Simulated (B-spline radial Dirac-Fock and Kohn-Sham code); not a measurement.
Cross section and asymmetry of the 6p3/2 subshell of Bk⁶⁺

System: the Bk⁶⁺ ion, [Rn] 5f5. The computed 6p3/2 threshold is 96.45 eV; without correlation, outer thresholds are uncertain by 1 to 2 eV. With an open shell the threshold is an average over the terms of the final ion.

Input of the calculation (task.json; shells as n, l, electrons):

```json
{"items": [{
  "Z": 97,
  "q": 6,
  "cfg": [[1, 0, 2], [2, 0, 2], [2, 1, 6], [3, 0, 2], [3, 1, 6], [3, 2, 10], [4, 0, 2], [4, 1, 6], [4, 2, 10], [4, 3, 14], [5, 0, 2], [5, 1, 6], [5, 2, 10], [5, 3, 5], [6, 0, 2], [6, 1, 6]],
  "A": 247,
  "rrms": 5.8153,
  "do": ["binding", "quiet", "photo", "scan"],
  "hv": [40.2, 41.0, 64.0, 84.0, 110.0, 158.0, 317.0, 328.0, 378.0, 524.0, 737.0, 2020.0, 2140.0, 3750.0, 4510.0, 8940.0, 11600.0, 22000.0, 26300.0, 36600.0, 41100.0, 45800.0, 47800.0, 89900.0]
}]}
```

Command: `python xray_run.py task.json out`

The computed values come from a radial B-spline solver: a relativistic central-field model (Hartree-Slater potential of the initial state, Latter tail, multipole expansion of the photon field, Dirac-Fock thresholds). Interchannel coupling and autoionising resonances are not included, so magnitudes near threshold are approximate.

```
kinetic energy (eV)  σ (Mb)      β
                1.5   0.445   0.54
                1.9   0.441   0.53
                2.3   0.436   0.51
                2.9   0.430   0.49
                3.7   0.422   0.47
                4.6   0.412   0.43
                5.7   0.400   0.39
                7.2   0.384   0.34
                9.0   0.365   0.28
               11.2   0.345   0.23
               14.0   0.327   0.20
               17.5   0.316   0.19
               21.9   0.304   0.13
               27.4   0.273  -0.01
               34.2   0.249  -0.10
               42.8   0.220  -0.22
               53.5   0.195  -0.31
               66.9   0.170  -0.37
               83.7   0.146  -0.39
              104.7   0.124  -0.36
              130.9   0.104  -0.29
              163.6  0.0855  -0.19
              204.6  0.0696  -0.07
              255.8  0.0570   0.07
              319.9  0.0470   0.25
              400.0  0.0386   0.43
```

The cross section shows no minimum in this range. It is largest at the lowest energy, 0.445 Mb. β ranges from -0.39 (at 83.7 eV) to 0.54.

Run: 6.9 s of CPU time on 1 thread of Neoverse-V1 (shared host), peak memory 0.43 GiB.
